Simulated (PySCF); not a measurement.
# Core-level binding energies of Cu(hfac)(PH3)

Cu(hfac)(PH3), C₅H₄CuF₆O₂P (singlet state).
Bonds: Cu1–O2, Cu1–O14, Cu1–P16, O2–C3, C3–C4, C3–C8, C4–F5, C4–F6, C4–F7, C8–C9, C9–C10, C9–O14, C10–F11, C10–F12, C10–F13. Hydrogens: H15 on C8; H17, H18, H19 on P16.

Level of theory: delta-SCF UKS SCAN, pcX-2 on the ionised atom (unc-x2c-TZVPall on a metal), pcseg-1 elsewhere, spin-free X2C in PySCF 2.14.0. Each binding energy is the total energy of the core-ionised species, with the hole localised on one atom, minus that of the ground state; both are solved self-consistently, so orbital relaxation is included.

Give the core binding energies atom by atom.

```csv
atom(s),environment,level,binding energy (eV),2p1/2 (eV),above the level's lowest (eV),count
P16,phosphorus bonded to Cu and 3 H,P 1s,2151.85,–,0.00,1
Cu1,copper bonded to 2 O and P,Cu 2p3/2,938.17,958.83,0.00,1
F5 (×6),fluorine bonded to C,F 1s,693.76,–,0.00,6
O2/O14,oxygen bonded to C and Cu,O 1s,537.77,–,0.00,2
C4/C10,carbon bonded to C and 3 F,C 1s,297.90,–,+7.57,2
C3/C9,carbon bonded to 2 C and O,C 1s,292.93,–,+2.60,2
C8,carbon bonded to 2 C and H,C 1s,290.33,–,0.00,1
P16,phosphorus bonded to Cu and 3 H,P 2p3/2,138.20,139.09,0.00,1
```

Lowest listed C 1s: C8, bonded to 2 C and H. Highest, 7.57 eV above it: C4/C10, bonded to 3 F and C.

What is the longest wavelength that can ionise F 1s of F5 (×6) vertically?

λ = hc/E = 12398.42 eV Å / 693.76 eV = 17.871 Å.

Topologically equivalent atoms share the value of their first member; where this conformer doesn't relate them by symmetry, their own values could differ. Spin contamination (⟨S²⟩ against 0.75 for a pure doublet) is marked for C 1s of C3/C9 (0.90), which makes this value less certain. Spin–orbit and ligand-field terms were added within each 2p shell after the spin-free SCF. 2p1/2 minus 2p3/2 (ligand field included): Cu 20.66 eV, P 0.89 eV. Satellites of the metal's 2p lines aren't described. Isolated species at its PBE0-D3(BJ)/def2-SVP geometry, gas phase. Metal 2p energies of this one-determinant scheme are less reliable than its 1s energies.

Time and hardware: the PySCF run behind this (19 atoms in its input) took 87 s of wall time on 2 threads of AMD EPYC 9R45, with a peak memory of 1.7 GiB. The host was shared with other jobs, which can slow a run.
